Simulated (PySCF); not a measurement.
**A survey of $^{31}$P NMR shifts**

Computed data (PySCF 2.14.0 with density-fitted response routines): GFN2-xTB structure, shieldings: GIAO PBE0/pcSseg-1. One conformer, no solvent, non-relativistic Hamiltonian, averaged over atoms made equivalent by symmetry, fast rotation or ring inversion.

Shieldings were converted by a linear fit to measured shifts: $^{31}$P (scatter 18.1 ppm rms vs H3PO4, solution or neat liquid). A few per cent of atoms miss by over 2 rms, more outside the fitted compound classes.

(1) Give the $^{31}$P shifts of `Cc1cc(Cl)pc(C=O)c1`, `Cc1cpc([SiH3])cp1`, `Cc1pccpc1[SiH3]`, `Cc1cpc(Cl)cc1C=O`.

(2) Order these by $^{31}$P shift, lowest first.
A. Cc1cpc([SiH3])pc1
B. CC(=O)c1ccpc(Cl)c1
C. C=P12C=CC(C=C1)C=C2
D. C=Cc1cccc(C)p1

## Answers

(1) 
| compound | environment | δ (ppm) |
| --- | --- | --- |
| Cc1cc(Cl)pc(C=O)c1 | phosphorus bonded to 2 C, in a 6-membered ring | 211.3 |
| [CH3:1][c:2]1[cH:3][p:4][c:5]([SiH3:6])[cH:7][p:8]1 | P4: phosphorus bonded to 2 C, in a 6-membered ring | 242.6 |
| [CH3:1][c:2]1[cH:3][p:4][c:5]([SiH3:6])[cH:7][p:8]1 | P8: phosphorus bonded to 2 C, in a 6-membered ring | 207.4 |
| [CH3:1][c:2]1[p:3][cH:4][cH:5][p:6][c:7]1[SiH3:8] | P6: phosphorus bonded to 2 C, in a 6-membered ring | 247.9 |
| [CH3:1][c:2]1[p:3][cH:4][cH:5][p:6][c:7]1[SiH3:8] | P3: phosphorus bonded to 2 C, in a 6-membered ring | 211.5 |
| Cc1cpc(Cl)cc1C=O | phosphorus bonded to 2 C, in a 6-membered ring | 228.0 |

(2) C (-14.9 ppm, phosphorus bonded to 4 C, in a 6-membered ring), D (202.9 ppm, phosphorus bonded to 2 C, in a 6-membered ring), B (220.4 ppm, phosphorus bonded to 2 C, in a 6-membered ring), A (259.4 ppm, phosphorus bonded to 2 C, in a 6-membered ring).

Cost: 8 timed runs behind this (PBE0/pcSseg-1 NMR shielding; inputs of 16 to 18 atoms) took 22 s to 1.8 min of wall time each (median 48 s), on one thread of Arm Neoverse V1 (where recorded). Some hosts were shared, so the times are rough.
